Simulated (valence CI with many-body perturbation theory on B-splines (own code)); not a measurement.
## Forbidden lines of Og¹³⁺

Level of theory: valence CI with perturbative core correlation (CI+MBPT): five valence electrons over a frozen Dirac-Fock core [Rn] 5f14, a basis of 7 s, 7 p, 8 d, 6 f, 4 g, 1 h functions for each j, with the one-electron correlation potential Σ1, the two-electron term Σ2, the three-electron term Σ3, Breit, model QED; selected CI, second order for the rest (own B-spline code, finite nucleus).

No measured spectrum was set against this ion. As an estimate, terms of the open shell hold to 2 to 4 % of their energy, and close levels can change places. Core correlation moves these levels by up to 19000 cm⁻¹, and in measured spectra 5 to 20 % of such shifts remained as error; rates that hang on mixing are uncertain with them. Among the levels kept, up to 490 cm⁻¹ of a level comes from second order outside the variational space, and about a tenth of that is noise between levels of different J, which matters for small intervals. Only levels of the ground parity were solved; by the run's estimate the other parity begins above the list, which can be wrong where configurations are misplaced. The start configuration was taken from a lighter ion of the sequence.

Lines 51 to 100 of 120 in falling wavelength, among levels below 304430 cm⁻¹, chosen from the decays that carry over 1 % of a level's rate. Wavelengths and rates use the calculated energies, so an error of 3000 cm⁻¹ moves a line at 145.7 nm by 4.4 % and its rate by three times that or more. Electric multipoles are in the length gauge, E1 and E2 with the static RPA response of the core. S is in atomic units (e²a₀⁴ for E2 and M2, e²a₀⁶ for E3), for M1 in squared Bohr magnetons. Weak lines are less certain than strong ones. Lines between different terms over intervals too small for the method are left out, as are lines whose strength nearly cancels.

Levels are named by their leading jj configuration (3d3/2^4 stands for four electrons in 3d with j = 3/2), which in mixed levels can hold well under half, so a name can repeat and another be missing. Letters in brackets count levels of one name in rising energy.

| λ vac (nm) | Upper | Lower | Type | A (s⁻¹) | S (a.u.) |
| --- | --- | --- | --- | --- | --- |
| 145.7 | (6d3/2^3 6d5/2^2) J=7/2 [a] | (6d3/2^4 6d5/2) J=5/2 | M1 | 2.94e+03 | 2.69e+00 |
| 143.6 | (6d3/2^2 6d5/2^3) J=3/2 [b] | (6d3/2^3 6d5/2^2) J=7/2 [b] | E2 | 5.04e+01 | 1.10e+00 |
| 142.6 | (6d3/2^3 6d5/2^2) J=3/2 [a] | (6d3/2^4 6d5/2) J=5/2 | M1 | 6.63e+03 | 2.85e+00 |
| 142.3 | (6d3/2 6d5/2^4) J=7/2 [a] | (6d3/2^2 6d5/2^3) J=5/2 [b] | M1 | 2.38e+03 | 2.04e+00 |
| 141.9 | (6d3/2^2 6d5/2^3) J=13/2 | (6d3/2^3 6d5/2^2) J=11/2 | M1 | 1.00e+03 | 1.49e+00 |
| 140.5 | (6d3/2 6d5/2^4) J=5/2 [a] | (6d3/2^2 6d5/2^3) J=7/2 [a] | M1 | 3.04e+03 | 1.88e+00 |
| 138.6 | (6d3/2 6d5/2^4) J=3/2 [a] | (6d3/2^2 6d5/2^3) J=5/2 [b] | M1 | 2.03e+03 | 8.03e-01 |
| 138.5 | (6d3/2^2 6d5/2^3) J=3/2 [a] | (6d3/2^3 6d5/2^2) J=3/2 [a] | M1 | 5.78e+03 | 2.28e+00 |
| 137.4 | (6d3/2 6d5/2^4) J=3/2 [a] | (6d3/2^2 6d5/2^3) J=3/2 [a] | M1 | 6.99e+03 | 2.69e+00 |
| 137.3 | (6d3/2^2 6d5/2^3) J=5/2 [b] | (6d3/2^3 6d5/2^2) J=3/2 [a] | M1 | 1.00e+03 | 5.77e-01 |
| 137.1 | (6d3/2^2 6d5/2^3) J=7/2 [b] | (6d3/2^3 6d5/2^2) J=5/2 [b] | M1 | 8.47e+01 | 6.48e-02 |
| 136.6 | (6d3/2^2 6d5/2^3) J=3/2 [b] | (6d3/2^3 6d5/2^2) J=1/2 | M1 | 6.15e+02 | 2.32e-01 |
| 134.6 | (6d3/2^2 6d5/2^3) J=5/2 [b] | (6d3/2^3 6d5/2^2) J=7/2 [a] | M1 | 2.17e+03 | 1.18e+00 |
| 134.0 | (6d3/2^2 6d5/2^3) J=5/2 [c] | (6d3/2^3 6d5/2^2) J=5/2 [b] | M1 | 2.32e+02 | 1.24e-01 |
| 133.4 | (6d3/2^2 6d5/2^3) J=9/2 [b] | (6d3/2^3 6d5/2^2) J=9/2 | M1 | 5.01e+03 | 4.41e+00 |
| 132.6 | (6d3/2^2 6d5/2^3) J=7/2 [b] | (6d3/2^3 6d5/2^2) J=9/2 | M1 | 1.55e+03 | 1.07e+00 |
| 131.6 | (6d3/2^2 6d5/2^3) J=3/2 [b] | (6d3/2^3 6d5/2^2) J=5/2 [b] | M1 | 1.40e+03 | 4.74e-01 |
| 130.5 | (6d3/2 6d5/2^4) J=3/2 [a] | (6d3/2^2 6d5/2^3) J=1/2 [a] | M1 | 5.60e+03 | 1.85e+00 |
| 130.3 | (6d3/2 6d5/2^4) J=7/2 [a] | (6d3/2^2 6d5/2^3) J=9/2 [a] | M1 | 4.94e+03 | 3.24e+00 |
| 130.1 | (6d3/2^2 6d5/2^3) J=7/2 [c] | (6d3/2^3 6d5/2^2) J=7/2 [b] | M1 | 2.04e+03 | 1.33e+00 |
| 130.0 | (6d3/2^3 6d5/2^2) J=9/2 | (6d3/2^4 6d5/2) J=5/2 | E2 | 1.30e+01 | 4.29e-01 |
| 128.2 | (6d3/2^2 6d5/2^3) J=7/2 [a] | (6d3/2^3 6d5/2^2) J=5/2 [a] | M1 | 1.70e+03 | 1.06e+00 |
| 127.0 | (6d3/2^2 6d5/2^3) J=1/2 [b] | (6d3/2^3 6d5/2^2) J=1/2 | M1 | 2.92e+03 | 4.43e-01 |
| 126.3 | (6d3/2^2 6d5/2^3) J=9/2 [b] | (6d3/2^3 6d5/2^2) J=11/2 | M1 | 1.61e+03 | 1.21e+00 |
| 125.8 | (6d3/2^3 6d5/2^2) J=5/2 [b] | (6d3/2^4 6d5/2) J=5/2 | M1 | 1.10e+02 | 4.88e-02 |
| 125.8 | (6d3/2^3 6d5/2^2) J=5/2 [b] | (6d3/2^4 6d5/2) J=5/2 | E2 | 6.51e+01 | 1.10e+00 |
| 123.6 | (6d3/2 6d5/2^4) J=7/2 [a] | (6d3/2^2 6d5/2^3) J=7/2 [a] | M1 | 4.19e+03 | 2.35e+00 |
| 123.6 | (6d3/2 6d5/2^4) J=5/2 [a] | (6d3/2^2 6d5/2^3) J=5/2 [a] | M1 | 1.60e+04 | 6.73e+00 |
| 123.1 | (6d3/2 6d5/2^4) J=11/2 | (6d3/2^2 6d5/2^3) J=9/2 [a] | M1 | 2.16e+03 | 1.79e+00 |
| 121.6 | (6d3/2 6d5/2^4) J=11/2 | (6d3/2^2 6d5/2^3) J=11/2 | M1 | 6.91e+03 | 5.53e+00 |
| 121.6 | (6d3/2^3 6d5/2^2) J=1/2 | (6d3/2^4 6d5/2) J=5/2 | E2 | 6.01e+00 | 2.85e-02 |
| 120.2 | (6d3/2^2 6d5/2^3) J=7/2 [c] | (6d3/2^3 6d5/2^2) J=5/2 [b] | M1 | 9.62e+02 | 4.95e-01 |
| 120.2 | (6d3/2^2 6d5/2^3) J=3/2 [c] | (6d3/2^3 6d5/2^2) J=3/2 [b] | M1 | 1.14e+03 | 2.93e-01 |
| 120.1 | (6d3/2^2 6d5/2^3) J=9/2 [b] | (6d3/2^3 6d5/2^2) J=7/2 [a] | M1 | 1.55e+03 | 9.94e-01 |
| 119.4 | (6d3/2^2 6d5/2^3) J=7/2 [b] | (6d3/2^3 6d5/2^2) J=7/2 [a] | M1 | 8.36e+01 | 4.22e-02 |
| 119.1 | (6d3/2^2 6d5/2^3) J=5/2 [c] | (6d3/2^3 6d5/2^2) J=3/2 [a] | M1 | 1.32e+03 | 4.95e-01 |
| 117.2 | (6d3/2^2 6d5/2^3) J=3/2 [b] | (6d3/2^3 6d5/2^2) J=3/2 [a] | M1 | 1.39e+03 | 3.32e-01 |
| 117.0 | (6d3/2^2 6d5/2^3) J=5/2 [c] | (6d3/2^3 6d5/2^2) J=7/2 [a] | M1 | 3.43e+03 | 1.22e+00 |
| 116.6 | (6d3/2^2 6d5/2^3) J=7/2 [c] | (6d3/2^3 6d5/2^2) J=9/2 | M1 | 1.67e+03 | 7.86e-01 |
| 116.5 | (6d3/2^3 6d5/2^2) J=7/2 [b] | (6d3/2^4 6d5/2) J=5/2 | M1 | 1.07e+02 | 5.00e-02 |
| 115.4 | (6d3/2^2 6d5/2^3) J=9/2 [c] | (6d3/2^3 6d5/2^2) J=7/2 [b] | M1 | 1.94e+03 | 1.11e+00 |
| 113.9 | (6d3/2^2 6d5/2^3) J=5/2 [d] | (6d3/2^3 6d5/2^2) J=3/2 [b] | M1 | 1.84e+03 | 6.05e-01 |
| 113.6 | (6d3/2^2 6d5/2^3) J=3/2 [a] | (6d3/2^3 6d5/2^2) J=5/2 [a] | M1 | 3.93e+03 | 8.55e-01 |
| 110.4 | (6d3/2 6d5/2^4) J=7/2 [a] | (6d3/2^2 6d5/2^3) J=5/2 [a] | M1 | 6.53e+02 | 2.60e-01 |
| 110.0 | (6d3/2^2 6d5/2^3) J=1/2 [b] | (6d3/2^3 6d5/2^2) J=3/2 [a] | M1 | 3.86e+03 | 3.81e-01 |
| 108.1 | (6d3/2 6d5/2^4) J=3/2 [a] | (6d3/2^2 6d5/2^3) J=5/2 [a] | M1 | 1.54e+03 | 2.89e-01 |
| 104.7 | (6d3/2^2 6d5/2^3) J=9/2 [c] | (6d3/2^3 6d5/2^2) J=9/2 | E2 | 5.91e+01 | 6.63e-01 |
| 102.0 | (6d3/2^2 6d5/2^3) J=7/2 [b] | (6d3/2^3 6d5/2^2) J=5/2 [a] | M1 | 3.79e+01 | 1.19e-02 |
| 100.3 | (6d3/2^2 6d5/2^3) J=9/2 [c] | (6d3/2^3 6d5/2^2) J=11/2 | M1 | 5.03e+02 | 1.88e-01 |
| 99.43 | (6d3/2^2 6d5/2^3) J=3/2 [c] | (6d3/2^3 6d5/2^2) J=7/2 [b] | E2 | 1.57e+02 | 5.46e-01 |

Time and hardware: the run behind this took 7.7 min of wall time on one thread of Intel Xeon 6975P-C (Granite Rapids). The host was shared, so the time is rough.
